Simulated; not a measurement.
Consider the cleavage of the Ge–Ge bond: `[F][GeH]([F])[GeH3]` + `OC(O)F` → `OC(F)[O][GeH3]` + `[F][GeH2][F]`.

Program: an electronic-structure code. Geometries: PBE0-D4/def2-TZVP. ΔE: electronic, gas phase. CBS: MP2 limit from def2 TZ/QZ plus the TZ coupled-cluster correction, frozen cores. Functionals use def2-TZVPP. For Ge outer-core shells are correlated without core-valence functions, which leaves a few kJ/mol of doubt a bond. Scalar relativity is left out up to krypton. One conformer a species, not always the lowest.

Task: Is it downhill or uphill in electronic energy at CCSD(T)/CBS, and by how much? (Estimate.)

Result: The calculation gave: Nearly level: ΔE = -2.7 kJ/mol.

Task: What do these levels give: r2SCAN-D4, PBE, CCSD/def2-TZVPP, CCSD(T)/def2-TZVPP, HF/CBS(def2), CCSD/CBS(def2)? (An estimate is asked.)

Result: The calculation gave: r2SCAN-D4 -0.3, PBE 12.9, CCSD/def2-TZVPP -7.6, CCSD(T)/def2-TZVPP -7.7, HF/CBS(def2) -20.1, CCSD/CBS(def2) -2.6 kJ/mol.

Largest T1 diagnostic among the species: 0.012.

In def2-TZVPP, CCSD(T) changes the Hartree–Fock value by +11.7 kJ/mol (the triples alone add −0.1 kJ/mol) and MP2 changes it by +8.2 kJ/mol. From PBE to PBE0 (25 % exact exchange), in def2-TZVPP and without D4, ΔE moves by −3.5 kJ/mol.

Wall times of runs on species here: PBE0-D4/def2-TZVP vibrational analysis (3 runs), 23 s to 2.4 min each. They ran on 2 threads of AMD EPYC 7R13 or Arm Neoverse V1 (where recorded), plus one NVIDIA H100 GPU for one of the runs. Some shared hosts and GPUs; development build.
